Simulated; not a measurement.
Coulomb parameter of the 6d shell of the bohrium ion Bh3+ in the model configuration [Rn] 5f14 6d3 7s1, as a second difference U = [E(n + 0.25) + E(n - 0.25) - 2 E(n)] / (0.25)^2 with all orbitals relaxed. "Bare": the charge of the atom changes with n. "Screened": the 7s shell takes up the change at fixed total charge, which measures U(6d,6d) + U(7s,7s) - 2 U(6d,7s). Method: Dirac Kohn-Sham, PBE, spin-unpolarised, spherical densities, finite nucleus; open shells are shared between the two j in proportion to 2j + 1; Fermi nuclear charge, rms radius 5.97 fm (estimated from 0.836 A^(1/3) + 0.57 fm); computed with a radial shooting solver on a logarithmic mesh with Libxc functionals.

| case | configuration | E - E(n) (eV) |
|---|---|---|
| start | [Rn] 5f14 6d3 7s1 | 0.000 |
| bare +0.25 | [Rn] 5f14 6d3.25 7s1 | -7.715 |
| bare -0.25 | [Rn] 5f14 6d2.75 7s1 | 8.407 |
| screened +0.25 | [Rn] 5f14 6d3.25 7s0.75 | -0.030 |
| screened -0.25 | [Rn] 5f14 6d2.75 7s1.25 | 0.058 |

U(bare) = 11.083 eV, U(screened by 7s) = 0.451 eV.

Time and hardware: 5 timed runs behind this needed 0.21 to 0.22 s of wall time each (median 0.21 s), on one thread (processor not recorded).
